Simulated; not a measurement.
Start from `C=N[SiH](C)[SiH3]` and change one atom or group to get `C[SiH]([SiH3])CF`.

PBE0-D4/def2-TZVP geometries, multiplicity 1. Each molecule was computed in one conformer, which needn't be the lowest.

```json
{"property": "HOMO–LUMO gap (B3LYP/def2-TZVPP) / eV", "`C=N[SiH](C)[SiH3]`": "5.65"}
{"property": "HOMO–LUMO gap (ωB97M-V/def2-TZVPP) / eV", "`C=N[SiH](C)[SiH3]`": "10.60"}
{"property": "HOMO energy (PBE/def2-TZVPP) / eV", "`C=N[SiH](C)[SiH3]`": "-5.66"}
{"property": "LUMO energy (ωB97M-V/def2-TZVPP) / eV", "`C=N[SiH](C)[SiH3]`": "1.19"}
{"property": "LUMO energy (PBE0/def2-TZVPP) / eV", "`C=N[SiH](C)[SiH3]`": "-0.95"}
{"property": "size of the dipole moment (ωB97M-V/def2-TZVPP) / D", "`C=N[SiH](C)[SiH3]`": "2.15"}
```

(1) What does the change do to each property? (Estimate.)

Answers

(1) The calculation gave: 
```tsv
property	`C[SiH]([SiH3])CF`	shift
HOMO–LUMO gap (B3LYP/def2-TZVPP) / eV	7.81	2.16
HOMO–LUMO gap (ωB97M-V/def2-TZVPP) / eV	11.90	1.30
HOMO energy (PBE/def2-TZVPP) / eV	-6.76	-1.10
LUMO energy (ωB97M-V/def2-TZVPP) / eV	1.87	0.68
LUMO energy (PBE0/def2-TZVPP) / eV	0.24	1.19
size of the dipole moment (ωB97M-V/def2-TZVPP) / D	1.60	-0.55
```

With PBE0 the HOMO falls by 0.90 eV and the LUMO rises by 1.19 eV, so the gap widens by about 2.09 eV. PBE moves the HOMO by -1.10 eV and ωB97M-V by -0.61 eV. Dipoles are sizes alone; their direction can turn.

B3LYP here is the variant with VWN-RPA as its local correlation; programs differ in this.

Positive LUMOs are unbound, so they and the gaps depend on the basis.

Wall times of runs on species here (14 atoms): PBE0-D4/def2-TZVPP single point (2 runs), 1.5 to 7 s each; wB97M-V/def2-TZVPP single point (2 runs), 5 to 26 s each; PBE0-D4/def2-TZVP relaxation (2 runs), 17 to 65 s each. They ran on 4 threads of AMD EPYC 9R45 or Arm Neoverse N1. The hosts were shared, so the times are rough. The program was a development build.
